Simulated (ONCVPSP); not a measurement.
# N ONCV: all-electron and pseudo phase curves

nitrogen (N), optimised norm-conserving Vanderbilt (ONCV), made with ONCVPSP 4.0.1 (PBE, scalar-relativistic). Core [He], reference 2s2 2p2.5 (charge +0.5). Waves: 2s: rc 0.70 bohr, ncon 3, nbas 7, qcut 9 1/bohr, 2 projectors, debl 0.5 Ha; 2p: rc 2.25 bohr, ncon 5, nbas 8, qcut 5.6 1/bohr, 3 projectors, debl 3.6 Ha; d scattering state at 0.27 Ha: rc 1.80 bohr, ncon 3, nbas 6, qcut 5.4 1/bohr, 3 projectors, debl 3.6 Ha. Local part: polynomial inside 0.70 bohr (lpopt 5, dvloc0 0 Ha). Core correction: Teter function, fcfact 5.25, rcfact 1.35.

In the s channel the program set the typed energies aside and used -0.923, 0.250 Ha.

The phase is arctan(r·R′/R) of the radial function R(r), unwrapped; energies in Ha, scanned from -2 to 5 Ha. A pole is an energy at which the radial function vanishes at the test radius. The pseudo phase is shifted by a multiple of π to meet the all-electron one at the reference energy, and phase errors are pseudo minus all-electron; the curves can meet again beyond the range given. Levels narrower than the energy grid can be missing from the lists of poles.

For each channel, where are the poles, and over which energies does the pseudopotential scatter like the atom?

```tsv
channel	radius (bohr)	reference energy (Ha)	poles, all-electron	poles, pseudo	unbroken range about the reference energy with phases within 0.05 rad	phase error 1 Ha above the reference energy (rad)
s	0.71	-0.92	none	none	the whole range	+0.000
p	2.29	-0.49	-0.30, 2.66	-0.30, 2.65	the whole range	-0.002
d	1.82	0.27	2.97	2.97	the whole range	-0.000
```

Note: ghosts flagged at negative energy: p at -4618.1 eV; GHOST(+) flags only above 600 eV. A true bound ghost makes a file unfit for plane-wave use.

Phases in the d channel:

```
E (Ha)  all-electron  pseudo
 -1.98         1.236   1.236
 -1.80         1.219   1.219
 -1.62         1.200   1.200
 -1.44         1.177   1.177
 -1.26         1.151   1.151
 -1.08         1.119   1.119
 -0.90         1.081   1.081
 -0.72         1.035   1.035
 -0.54         0.977   0.977
 -0.36         0.902   0.902
 -0.18         0.803   0.803
  0.00         0.669   0.669
  0.18         0.485   0.485
  0.36         0.237   0.237
  0.54        -0.071  -0.071
  0.72        -0.394  -0.394
  0.90        -0.675  -0.675
  1.08        -0.891  -0.891
  1.26        -1.050  -1.050
  1.44        -1.166  -1.166
  1.62        -1.254  -1.254
  1.80        -1.323  -1.323
  1.98        -1.378  -1.378
  2.16        -1.424  -1.424
  2.34        -1.463  -1.463
  2.52        -1.498  -1.498
  2.70        -1.528  -1.528
  2.88        -1.557  -1.557
  3.06        -1.585  -1.585
  3.24        -1.611  -1.611
  3.42        -1.639  -1.639
  3.60        -1.667  -1.667
  3.78        -1.697  -1.697
  3.96        -1.731  -1.731
  4.14        -1.771  -1.771
  4.32        -1.819  -1.819
  4.50        -1.880  -1.880
  4.68        -1.962  -1.962
  4.86        -2.081  -2.082
```

Cost: the ONCVPSP run behind this took 3.3 s of wall time on one thread (processor not recorded).
